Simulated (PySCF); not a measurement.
Job file and geometry (Å, from PBE0-D3(BJ)/def2-SVP) of an NMR shielding run on Zr(C5H4OH)Cl3 (SMILES O[c-]12->[Zr+]345([Cl])([Cl])([Cl])<-[cH]([cH]->3[cH]->41)[cH]->52), GIAO PBE0/pcSseg-1 Zr:def2-TZVP NMR shielding, core potentials past Kr, else non-relativistic, gas phase in PySCF 2.14.0, density-fitted response routines; density fitting, a coarse starting grid and PySCF grid level 2 are the driver's defaults:

```
$ OMP_NUM_THREADS=1 python probes_run.py task.json out

{"job": {"kind": "nmr", "xc": "PBE0", "basis": {"default": "pcSseg-1", "Zr": "def2-TZVP"}}, "charge": 0, "multiplicity": 1}
Zr    -0.023525     0.260539    -1.386623
C      0.392277    -0.918040     0.834802
O      0.926162    -2.141600     0.894640
C      1.158523     0.272807     0.803366
C      0.254392     1.370979     0.784482
C     -1.061400     0.858167     0.764250
C     -0.981896    -0.559408     0.762753
H      0.396233    -2.750680     0.360689
H      2.246100     0.320982     0.815740
H      0.532836     2.424591     0.778230
H     -1.979314     1.442397     0.730581
H     -1.821117    -1.254459     0.736457
Cl     1.864283     1.299756    -2.330514
Cl    -1.891914     1.296262    -2.377274
Cl    -0.044409    -1.998411    -2.127581
```

Task: Write the output of this run.

Result: 
```
coarse grid: 70600 points
cycle   1  E = -1694.4173820920  dE = -2.453e+00  |g| = 2.438e+00  |ddm| = 5.688e+00
cycle   2  E = -1693.6346454698  dE =  7.827e-01  |g| = 2.744e+00  |ddm| = 5.329e+00
cycle   3  E = -1695.8173958393  dE = -2.183e+00  |g| = 3.246e-01  |ddm| = 3.947e+00
cycle   4  E = -1695.8309524297  dE = -1.356e-02  |g| = 2.319e-01  |ddm| = 6.051e-01
cycle   5  E = -1695.8425510614  dE = -1.160e-02  |g| = 9.784e-02  |ddm| = 3.162e-01
cycle   6  E = -1695.8449020145  dE = -2.351e-03  |g| = 1.259e-02  |ddm| = 1.057e-01
cycle   7  E = -1695.8449334053  dE = -3.139e-05  |g| = 5.703e-03  |ddm| = 1.708e-02
cycle   8  E = -1695.8449411488  dE = -7.743e-06  |g| = 1.279e-03  |ddm| = 6.375e-03
final grid: 143752 points
cycle   9  E = -1695.8448709907  dE =  4.670e-07  |g| = 2.052e-03  |ddm| = 4.135e-03
cycle  10  E = -1695.8448681798  dE =  2.811e-06  |g| = 3.786e-03  |ddm| = 5.274e-03
cycle  11  E = -1695.8448720693  dE = -3.889e-06  |g| = 4.860e-04  |ddm| = 3.629e-03
cycle  12  E = -1695.8448721303  dE = -6.099e-08  |g| = 5.100e-05  |ddm| = 5.148e-04
cycle  13  E = -1695.8448721309  dE = -6.175e-10  |g| = 1.586e-05  |ddm| = 6.545e-05
converged SCF energy = -1695.8448721309

GIAO shielding tensors (ppm)
atom      isotropic    diamagn.    paramagn.     s11        s22        s33       span
  0 Zr         nan         nan         nan        nan        nan        nan        nan
  1 C       28.542     248.594    -220.052    -23.819      6.798    102.648    126.467
  2 O      227.489     386.721    -159.232    157.709    216.513    308.244    150.535
  3 C       74.972     251.374    -176.402     24.777     46.965    153.174    128.398
  4 C       68.867     251.679    -182.812      4.978     42.031    159.592    154.614
  5 C       67.449     251.461    -184.012     -0.711     43.614    159.444    160.155
  6 C       76.922     252.541    -175.618     31.811     45.524    153.432    121.621
  7 H       26.733      31.594      -4.861     18.319     25.796     36.084     17.765
  8 H       25.023      31.193      -6.170     22.721     24.524     27.824      5.104
  9 H       25.057      30.911      -5.854     22.861     23.982     28.327      5.466
 10 H       24.672      31.258      -6.586     22.637     23.802     27.576      4.939
 11 H       25.682      31.343      -5.661     23.268     25.329     28.448      5.180
 12 Cl     464.106    1149.227    -685.121     31.076    479.333    881.909    850.833
 13 Cl     486.713    1149.176    -662.463     47.175    523.067    889.897    842.722
 14 Cl     515.650    1150.071    -634.421     94.178    579.971    872.801    778.623
```

Task: Turn these shieldings into chemical shifts. δ = σ(ref) − σ, references computed at the same level: 13C (σref 184.41) and 1H (σref 31.27) against TMS; 17O (σref 334.56) vs H2O; 35Cl (σref 943.27) vs HCl.

Result: Averaging equivalent atoms: C 1: 155.9; C 4/5: 116.3; C 3/6: 108.5; O 2: 107.1; H 9/10: 6.40; H 8/11: 5.91; H 7: 4.53; Cl 12/13/14: 454 ppm. No reference was computed at this level for Zr. Experimental scales use liquid or dissolved standards, which lie at an offset from isolated H2O (liquid H2O: subtract about 36 ppm).

Zr is described by an effective core potential, so it has no shielding of its own here; spin–orbit effects on the atoms bonded to it, which can be large, are absent, and the values of these neighbours are rough. The averaged Cl atoms aren't alike in the static structure (σ from 464 to 516 ppm); the average presumes fast exchange among these sites.

Size and cost of the density-fitted run: 239 basis functions, 3.2 min wall time on 1 thread of an Intel Xeon, shared host; peak memory 1.5 GiB.
